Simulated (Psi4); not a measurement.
PBE against SAPT0 for weakly bound pairs: interaction energy at the lowest point of the other level's approach curve.

Values in kJ/mol, from Psi4. Where two bases are given, the first is that of PBE. SAPT0 is a level with its own limits. The orientations were chosen at GFN2-xTB, which favours that level's own wells.

| system | basis | PBE | SAPT0 | PBE − SAPT0 |
|---|---|---|---|---|
| ClCl.[SiH4] singlet | def2-TZVP / jun-cc-pVDZ | -1.9 | -1.6 | -0.3 |
| C#C.FF singlet | def2-TZVP / jun-cc-pVDZ | -0.3 | -0.3 | 0.0 |
| C=C.FC(F)F singlet | def2-TZVP / jun-cc-pVDZ | -5.4 | -7.3 | 1.9 |
| CF.[SiH3]Cl singlet | def2-TZVP / jun-cc-pVDZ | -2.4 | -3.2 | 0.7 |
| F[Si](F)(F)F.O singlet | def2-TZVP / jun-cc-pVDZ | -9.3 | -13.5 | 4.2 |
| FB(F)F.N#N singlet | def2-TZVP / jun-cc-pVDZ | -1.6 | -2.1 | 0.4 |
| C1CC1.O=S=O singlet | def2-TZVP / jun-cc-pVDZ | -4.5 | -8.2 | 3.7 |
| FB(F)F.FC(F)F singlet | def2-TZVP / jun-cc-pVDZ | -2.5 | -7.1 | 4.5 |
| [C-]#[O+].[SiH3][SiH3] singlet | def2-TZVP / jun-cc-pVDZ | -0.7 | -1.3 | 0.7 |
| O=S=O.[SeH2] singlet | def2-TZVP / jun-cc-pVDZ | -3.2 | -6.1 | 2.9 |

Task: What do these rows say about the size and sign of the difference from SAPT0?

Result: The mean difference from SAPT0 is 1.9 kJ/mol (median 1.3) and the mean absolute one 1.9 kJ/mol (median 1.3); PBE lies above in 9 and below in 1 of 10 cases. It is closest for C#C.FF singlet (0.0), ClCl.[SiH4] singlet (-0.3), FB(F)F.N#N singlet (0.4) and furthest off for FB(F)F.FC(F)F singlet (4.5), F[Si](F)(F)F.O singlet (4.2), C1CC1.O=S=O singlet (3.7).
